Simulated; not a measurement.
Reaction (silylene loss): `CSBO[SiH3]` → `CSBO` + `[SiH2]`

Calculated with an electronic-structure code (gas phase, PBE0-D4/def2-TZVP geometries, no zero-point term in ΔE). CBS: MP2 limit from def2 TZ/QZ plus the TZ coupled-cluster correction, frozen cores. This one scheme is used for every species. DFT in def2-TZVPP. B3LYP here is the variant with VWN-RPA as its local correlation; programs differ in this. HSE06 is defined as in plane-wave codes. One conformer a species, not always the lowest.

```json
{"level": "LDA (SPW92)", "ΔE (kJ/mol)": "339.8", "difference from CCSD(T)/CBS": "14.9"}
{"level": "PBE-D4", "ΔE (kJ/mol)": "314.2", "difference from CCSD(T)/CBS": "-10.7"}
{"level": "revPBE-D4", "ΔE (kJ/mol)": "309.8", "difference from CCSD(T)/CBS": "-15.1"}
{"level": "BLYP-D4", "ΔE (kJ/mol)": "309.4", "difference from CCSD(T)/CBS": "-15.5"}
{"level": "r2SCAN-D4", "ΔE (kJ/mol)": "341.7", "difference from CCSD(T)/CBS": "16.8"}
{"level": "B97M-V", "ΔE (kJ/mol)": "318.6", "difference from CCSD(T)/CBS": "-6.3"}
{"level": "PBE0-D4", "ΔE (kJ/mol)": "326.3", "difference from CCSD(T)/CBS": "1.4"}
{"level": "B3LYP-D4", "ΔE (kJ/mol)": "321.6", "difference from CCSD(T)/CBS": "-3.3"}
{"level": "r2SCANh-D4", "ΔE (kJ/mol)": "342.7", "difference from CCSD(T)/CBS": "17.8"}
{"level": "r2SCAN0-D4", "ΔE (kJ/mol)": "344.4", "difference from CCSD(T)/CBS": "19.5"}
{"level": "HSE06-D4", "ΔE (kJ/mol)": "325.8", "difference from CCSD(T)/CBS": "0.9"}
{"level": "BHLYP-D4", "ΔE (kJ/mol)": "337.3", "difference from CCSD(T)/CBS": "12.4"}
{"level": "CAM-B3LYP-D4", "ΔE (kJ/mol)": "330.8", "difference from CCSD(T)/CBS": "5.9"}
{"level": "ωB97X-V", "ΔE (kJ/mol)": "332.2", "difference from CCSD(T)/CBS": "7.3"}
{"level": "B2PLYP", "ΔE (kJ/mol)": "321.2", "difference from CCSD(T)/CBS": "-3.7"}
{"level": "PBE-QIDH", "ΔE (kJ/mol)": "337.1", "difference from CCSD(T)/CBS": "12.2"}
{"level": "PBE", "ΔE (kJ/mol)": "305.6", "difference from CCSD(T)/CBS": "-19.3"}
{"level": "revPBE", "ΔE (kJ/mol)": "289.4", "difference from CCSD(T)/CBS": "-35.5"}
{"level": "BLYP", "ΔE (kJ/mol)": "291.5", "difference from CCSD(T)/CBS": "-33.4"}
{"level": "r2SCAN", "ΔE (kJ/mol)": "339.4", "difference from CCSD(T)/CBS": "14.5"}
{"level": "PBE0", "ΔE (kJ/mol)": "318.7", "difference from CCSD(T)/CBS": "-6.2"}
{"level": "B3LYP", "ΔE (kJ/mol)": "307.7", "difference from CCSD(T)/CBS": "-17.2"}
{"level": "r2SCAN0", "ΔE (kJ/mol)": "341.6", "difference from CCSD(T)/CBS": "16.7"}
{"level": "HSE06", "ΔE (kJ/mol)": "318.6", "difference from CCSD(T)/CBS": "-6.3"}
{"level": "BHLYP", "ΔE (kJ/mol)": "325.4", "difference from CCSD(T)/CBS": "0.5"}
{"level": "CAM-B3LYP", "ΔE (kJ/mol)": "322.8", "difference from CCSD(T)/CBS": "-2.1"}
{"level": "LC-ωPBE", "ΔE (kJ/mol)": "333.4", "difference from CCSD(T)/CBS": "8.5"}
{"level": "RPA@PBE/def2-TZVPP", "ΔE (kJ/mol)": "299.6", "difference from CCSD(T)/CBS": "-25.3"}
{"level": "HF/def2-SVP", "ΔE (kJ/mol)": "303.9", "difference from CCSD(T)/CBS": "-21.0"}
{"level": "MP2/def2-SVP", "ΔE (kJ/mol)": "320.0", "difference from CCSD(T)/CBS": "-4.9"}
{"level": "CCSD/def2-SVP", "ΔE (kJ/mol)": "295.3", "difference from CCSD(T)/CBS": "-29.6"}
{"level": "CCSD(T)/def2-SVP", "ΔE (kJ/mol)": "297.7", "difference from CCSD(T)/CBS": "-27.2"}
{"level": "HF/def2-TZVPP", "ΔE (kJ/mol)": "320.4", "difference from CCSD(T)/CBS": "-4.5"}
{"level": "MP2/def2-TZVPP", "ΔE (kJ/mol)": "338.9", "difference from CCSD(T)/CBS": "14.0"}
{"level": "CCSD/def2-TZVPP", "ΔE (kJ/mol)": "314.4", "difference from CCSD(T)/CBS": "-10.5"}
{"level": "MP2/def2-QZVPP", "ΔE (kJ/mol)": "344.1", "difference from CCSD(T)/CBS": "19.2"}
{"level": "SCS-MP2/def2-QZVPP", "ΔE (kJ/mol)": "335.4", "difference from CCSD(T)/CBS": "10.5"}
{"level": "HF/CBS(def2)", "ΔE (kJ/mol)": "323.1", "difference from CCSD(T)/CBS": "-1.8"}
{"level": "MP2/CBS(def2)", "ΔE (kJ/mol)": "346.5", "difference from CCSD(T)/CBS": "21.6"}
{"level": "CCSD/CBS(def2)", "ΔE (kJ/mol)": "322.1", "difference from CCSD(T)/CBS": "-2.8"}
{"level": "CCSD(T)/CBS", "ΔE (kJ/mol)": "324.9", "difference from CCSD(T)/CBS": "0"}
```

Problem. What do rigid-rotor, harmonic-oscillator terms from PBE0-D4/def2-TZVP frequencies (298.15 K, 1 bar) make of the CCSD(T)/CBS value? (Estimate.)

Solution. Computed: ΔZPE = -9.5 kJ/mol, ΔH = +319.0 kJ/mol, ΔS = 143 J/(mol·K), ΔG = +276.3 kJ/mol. Modes under 50 cm⁻¹ make the entropy rough.

Largest T1 diagnostic among the species: 0.014.

Leaving LDA and LC-ωPBE aside and taking each functional with its dispersion term where it has one, the values spread over 35.0 kJ/mol, from BLYP-D4 to r2SCAN0-D4. LDA lies +34.2 kJ/mol from PBE without D4. At CCSD(T), def2-SVP lies −27.2 kJ/mol from the extrapolated value and def2-TZVPP −7.6 kJ/mol.

CCSD(T)/CBS has its own doubt, a few kJ/mol and more with outer-core shells, so smaller differences from it don't rank the levels.

Wall-clock times of runs on species here (3 to 12 atoms): BLYP-D4/def2-TZVPP single point (3 runs), 0.25 to 2.5 s each; PBE-D4/def2-TZVPP single point (3 runs), 0.3 to 2.8 s each; LC-wPBE/def2-TZVPP single point (2 runs), 2.3 to 2.9 s each; r2SCANh-D4/def2-TZVPP single point (3 runs), 0.5 to 6 s each; B97M-V/def2-TZVPP single point (3 runs), 0.65 to 11 s each; PBE0-D4/def2-TZVP vibrational analysis (3 runs), 0.9 s to 2.8 min each. They ran on 2 to 4 threads of Arm Neoverse V1 or Arm Neoverse V2 (where recorded). Some hosts were shared, so the times are rough. The program was a development build.
